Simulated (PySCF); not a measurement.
This script is equivalent to a calculation on Ac⁸⁵⁺ (actinium, charge +85).

```python
from pyscf import gto, scf, dft, mp, cc
mol = gto.M(atom="Ac 0 0 0", charge=85, spin=0, symmetry="D2h",
            basis=gto.etbs([(0, 18, 75, 2.2), (1, 8, 110, 2.4), (2, 5, 340, 2.4), (3, 5, 510, 2.4), (4, 4, 770, 2.4)]),
            nucmod="G")
mf = scf.UHF(mol).sfx2c1e()
mf.irrep_nelec = {'Ag': (2, 2)}
mf.kernel()
```

(1) What total energy does it give?

(2) Which occupied shell lies highest, and where?

Results:

(1) -11129.95489 hartree (calculated).

(2) 2s, at -29908.7 eV.
